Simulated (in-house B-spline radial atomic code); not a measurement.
Orbital energies and mean radii along the 21-electron series, configuration [Ar] 3d3. The effective charge is n√(-2ε), a non-relativistic measure. Computed with an all-electron radial atomic-structure program (B-spline basis): non-relativistic Hartree-Fock, average of the configuration, point nuclei.

For ions that NIST doesn't list, the configuration is carried over from the isoelectronic series.

This level leaves out relativity, spin-orbit splitting included, which matters for heavy ions.

```tsv
ion	Z	energy of 3p (Eh)	mean radius of 3p (bohr)	energy of 2s (Eh)	mean radius of 2s (bohr)	energy of 3d (Eh)	mean radius of 3d (bohr)	effective charge of 3p
Ds89+	110	-503.07	0.12522	-1258.5	0.05662	-487.26	0.10694	95.159
Rg90+	111	-513.72	0.12397	-1283.7	0.056091	-497.74	0.10586	96.161
Cn91+	112	-524.48	0.12275	-1309.15	0.055572	-508.34	0.1048	97.163
Fl93+	114	-546.33	0.12039	-1360.79	0.054562	-529.87	0.10274	99.166
Mc94+	115	?	?	?	?	?	?	?
Lv95+	116	-568.63	0.11811	-1413.44	0.053588	-551.85	0.10076	101.17
Ts96+	117	?	?	?	?	?	?	?
Og97+	118	-591.37	0.11592	-1467.09	0.052649	-574.26	0.098862	103.17
```

(1) Fill in the row of Mc94+.

(2) Fill in the row of Ts96+.

(3) How does the screening of 3p change?

Results:

(1) energy of 3p (Eh): -557.43; mean radius of 3p (bohr): 0.11924; energy of 2s (Eh): -1386.99; mean radius of 2s (bohr): 0.054071; energy of 3d (Eh): -540.8; mean radius of 3d (bohr): 0.10174; effective charge of 3p: 100.17.

(2) energy of 3p (Eh): -579.94; mean radius of 3p (bohr): 0.117; energy of 2s (Eh): -1440.14; mean radius of 2s (bohr): 0.053114; energy of 3d (Eh): -563; mean radius of 3d (bohr): 0.099804; effective charge of 3p: 102.17.

(3) Z less the effective charge goes from 14.84 at Z = 110 to 14.83 at Z = 118.

Cost: 8 timed runs behind this took 0.03 to 0.05 s of wall time each (median 0.05 s), on one thread (processor not recorded).
